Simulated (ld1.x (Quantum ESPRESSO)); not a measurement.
# PBE TM dataset for platinum (Pt), scalar-relativistic all-electron reference.

```json
{
 "Element": "platinum (Pt)",
 "Generator": "ld1.x (Quantum ESPRESSO) 7.5",
 "Type": "norm-conserving Troullier–Martins (Kleinman–Bylander form)",
 "Functional": "PBE",
 "Relativity": "scalar-relativistic",
 "Frozen core": "[Xe] 4f14",
 "Valence charge": "10",
 "Reference configuration": "5d9 6s1 6p0",
 "Partial waves": "6s (bound): rc 2.60 bohr; 5d (bound): rc 1.55 bohr; 6p (bound, empty): rc 2.72 bohr",
 "Local potential": "the p channel",
 "Core correction": "Bessel-smoothed model core inside 1.15 bohr"
}
```

All-electron outer shells of the reference configuration (PBE, scalar-relativistic, ld1.x):

```
shell  level (eV)  outermost node (bohr)  outermost maximum (bohr)
   4f      -70.08                      –                      0.38
   5p      -56.02                   0.53                      0.98
   5d       -6.14                   0.57                      1.26
   6s       -5.66                   1.14                      2.38
   6p       -0.84                   1.36                      3.69
```

Q: Estimate the cutoffs (Ry, on a coarse ladder) from which the occupation-weighted sum of valence levels, in a spherical-Bessel basis at the reference potential, stays within 10 and 1 mRy of its value at 400 Ry.

A: 40 Ry and 70 Ry.

Q: Does the potential have ghost states?

A: No extra level below or beside the all-electron valence levels (s, d, p, f tested).

Q: Which valence shell sets the plane-wave cutoff?

A: 5d: its level needs 40 Ry to come within 1 mRy, against 18 Ry for 6s.

Q: Tests: 5d9 6s0 6p0; 5d8 6s0 6p0; 5d7 6s0 6p0; 5d9 6s0.5 6p0; 5d9.5 6s0.5 6p0; 5d8 6s1 6p0; 5d8 6s2 6p0. Which has the largest error in its energy relative to the reference configuration, and how large is it?

A: 5d7 6s0 6p0, with -657 meV (all-electron minus pseudo) on +61.38 eV.

Run time: the run behind this took 1.6 s on one thread (processor not recorded).
